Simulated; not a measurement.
AlC3N3⁺, that is Al(CN)3 with one electron fewer. The state is a doublet with charge 1. Geometry PBE-D4/def2-SVP, that of the neutral singlet.

| atom | x (Å) | y (Å) | z (Å) |
| --- | --- | --- | --- |
| Al1 | 0.001 | 0.000 | 0.000 |
| C2 | -0.452 | -1.014 | 1.563 |
| N3 | -0.734 | -1.631 | 2.523 |
| C4 | 1.692 | -0.272 | -0.864 |
| N5 | 2.728 | -0.442 | -1.393 |
| C6 | -1.238 | 1.286 | -0.700 |
| N7 | -1.998 | 2.073 | -1.130 |

At PBE-D4/def2-TZVP, revPBE-D4/def2-TZVP the gap within one spin of the charge 1 doublet nearly closes, so an electron or hole may be smeared out by delocalisation error.

(1) Estimate the α-spin orbital energies around the gap (eV) with PBE-D4/def2-TZVP, revPBE-D4/def2-TZVP, PBE0-D4/def2-TZVP.

Answers

(1) 
| orbital | PBE-D4/def2-TZVP | revPBE-D4/def2-TZVP | PBE0-D4/def2-TZVP |
| --- | --- | --- | --- |
| HOMO−5 | -15.15 | -15.07 | -16.76 |
| HOMO−4 | -15.05 | -14.98 | -16.66 |
| HOMO−3 | -14.95 | -14.87 | -16.57 |
| HOMO−2 | -14.93 | -14.85 | -16.57 |
| HOMO−1 | -14.90 | -14.82 | -16.45 |
| HOMO | -14.70 | -14.63 | -16.45 |
| LUMO | -9.85 | -9.72 | -9.06 |
| LUMO+1 | -8.30 | -8.20 | -7.50 |
| LUMO+2 | -8.26 | -8.17 | -7.50 |
| LUMO+3 | -7.38 | -7.29 | -6.22 |
| LUMO+4 | -7.28 | -7.19 | -6.22 |
| LUMO+5 | -6.74 | -6.57 | -5.88 |
| β HOMO | -14.51 | -14.44 | -15.49 |
| β LUMO | -14.51 | -14.43 | -14.38 |

Wall times with 7 atoms in the input: revPBE-D4/def2-TZVP single point, 15 s; PBE-D4/def2-TZVP single point, 17 s; PBE0-D4/def2-TZVP single point, 25 s. They ran on 4 threads of Arm Neoverse V1. Launch command: `dft run in.yaml --threads 4 --pin off --events-out ev --progress --plain --max-ram 4787MiB`. Each time covers all that its run computed. The hosts were shared with other jobs. The program was a development build.
